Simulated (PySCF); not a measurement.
## Does the structure fit the spectrum?

A compound C$_{3}$H$_{10}$O$_{2}$Si$_{3}$ gives the data below (simulated from a calculation) and was assigned the structure `C=C1C[SiH2]O[SiH2][Si@H]1O`.

¹³C{¹H} NMR (computed): δ 148.4 (C), 141.1 (CH), 56.3 (CH3).

¹H NMR (400 MHz, computed): δ 6.70 (s, 1H), 5.43 (m, 2H), 4.35 (m, 2H), 3.60 (s, 3H), 3.48 (m, 2H).

PySCF calculation with GIAO PBE0/pcSseg-1 shieldings and geometry from GFN2-xTB; equivalent nuclei averaged, non-relativistic Hamiltonian, in vacuum, one computed conformer.

Shifts are taken against calculated references (same method and geometry level): ¹H and ¹³C against TMS.

Q: Compare with the shifts computed for the proposed structure, pairing carbons in order of shift.

A: Atom-mapped SMILES (the numbers label the heavy atoms): `[CH2:1]=[C:2]1[CH2:3][SiH2:4][O:5][SiH2:6][Si@H:7]1[OH:8]` (H(Xn): hydrogen on atom n).

| atom | computed for proposal | given list | difference |
| --- | --- | --- | --- |
| C2 | 156.2 | 148.4 | +7.8 |
| C1 | 133.0 | 141.1 | -8.1 |
| C3 | 30.4 | 56.3 | -25.9 |

The rms difference is 16.3 ppm and the largest -25.9 ppm at C3 (allylic sp3 CH2 bonded to Si). The carbon types in order of shift don't match either: C, CH2, CH2 for the proposal against C, CH, CH3 in the data. The proposal doesn't fit.

Q: Which isomer fits?

A: `O1C=C(OC)[SiH2][SiH2][SiH2]1`.

Carbon types of the structure: 1 × C, 1 × CH, 1 × CH3, leaving 6 H on heteroatoms. δC 148.4, 141.1: alkene carbon bearing oxygen; an sp2 carbon further deshielded by the attached heteroatom. δC 56.3: methyl carbon bonded to O; deshielded by the electronegative neighbour. δH 6.70: hydrogen on an alkene carbon bearing oxygen; olefinic region. δH 3.60: hydrogen on a methyl carbon bonded to O; its carbon carries O, which withdraws density.

Other isomers checked: [SiH3]O[C@@]1([SiH3])C=CO[SiH2]1 (rms 17.8 ppm).

The data come from this structure; uniqueness wasn't tested.

Shifts are as computed. Against solution values, carbons near 30 ppm lie about +3 ppm off and those near 130 ppm about +5 ppm. Of 1309 compounds with measured shifts, 239 miss one by over three times the rms of a fit or turn the order of signals round; such compounds aren't used in these exercises. No couplings were computed; multiplicities are counted from neighbouring protons, with m where these are inequivalent, close in shift, in a saturated or five-membered ring or joined by F or P, and br s for small geminal =CH2 splittings.

Cost: 3 timed runs behind this (PBE0/pcSseg-1 NMR shielding; inputs of 18 atoms) took 74 to 87 s of wall time each, on one thread of Arm Neoverse N1. The hosts were shared with other jobs, which can slow a run.
